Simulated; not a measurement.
`N#[C][SnH]([Cl])[Cl]` + H₂ → `N#[C][SnH2][Cl]` + HCl  (hydrogenolysis of the Sn–Cl bond)

Computed with an electronic-structure code on PBE0-D4/def2-TZVP structures; ΔE is electronic, products minus reactants. CBS: MP2 limit from def2 TZ/QZ plus the TZ coupled-cluster correction, frozen cores. This one scheme is used for every species. Functionals use def2-TZVPP. Elements past krypton have def2 core potentials. For Sn outer-core shells are correlated without core-valence functions, which leaves a few kJ/mol of doubt a bond.

`N#[C][SnH]([Cl])[Cl]`:

```xyz
6

N    -0.048   -1.581    2.171
C    -0.067   -0.901    1.241
Sn   -0.152    0.336   -0.450
Cl    0.924   -0.796   -2.133
Cl    1.077    2.208    0.056
H    -1.734    0.734   -0.885
```

H₂:

Z-matrix (Å, degrees):
```
H
H 1 0.746
```

`N#[C][SnH2][Cl]`:

```xyz
6

N    -0.203    1.669   -2.044
C    -0.072    0.950   -1.154
Sn    0.216   -0.351    0.477
Cl   -1.878   -1.217    0.937
H     0.718    0.567    1.806
H     1.219   -1.618   -0.023
```

HCl:

```xyz
2

Cl   -0.598   -0.054    0.219
H     0.598    0.054   -0.219
```

Is it downhill or uphill in electronic energy at CCSD(T)/CBS, and by how much? (An estimate is asked.)

The calculation gave: Uphill: ΔE = +63.3 kJ/mol.

What do these levels give: PBE0-D4, r2SCANh-D4, B2PLYP, PBE0, MP2/def2-TZVPP, HF/def2-QZVPP? (Estimate.)

The program gave: PBE0-D4 57.9, r2SCANh-D4 62.8, B2PLYP 58.0, PBE0 53.6, MP2/def2-TZVPP 63.4, HF/def2-QZVPP 51.3 kJ/mol.

Largest T1 diagnostic among the species: 0.013.

In def2-TZVPP, CCSD(T) changes the Hartree–Fock value by +4.0 kJ/mol (the triples alone add +4.1 kJ/mol) and MP2 changes it by +13.6 kJ/mol. At CCSD(T), def2-SVP lies −12.5 kJ/mol from the extrapolated value and def2-TZVPP −9.6 kJ/mol. From BLYP to BHLYP (50 % exact exchange), in def2-TZVPP and without D4, ΔE moves by −3.9 kJ/mol.

Wall times of runs on species here (2 to 6 atoms): CCSD(T)/def2-QZVPP single point (2 runs), 0.15 to 0.95 s each on 2 threads; CCSD(T)/def2-SVP single point (4 runs), 0.1 to 4.4 s each on 2 to 4 threads; MP2/def2-QZVPP single point (2 runs), 11 to 14 s each on 2 to 4 threads; PBE0-D4/def2-TZVP vibrational analysis (4 runs), 0.15 s to 1.8 min each on 2 to 4 threads. The processor was Arm Neoverse V1 (where recorded). Some hosts were shared with other jobs. The program was a development build.
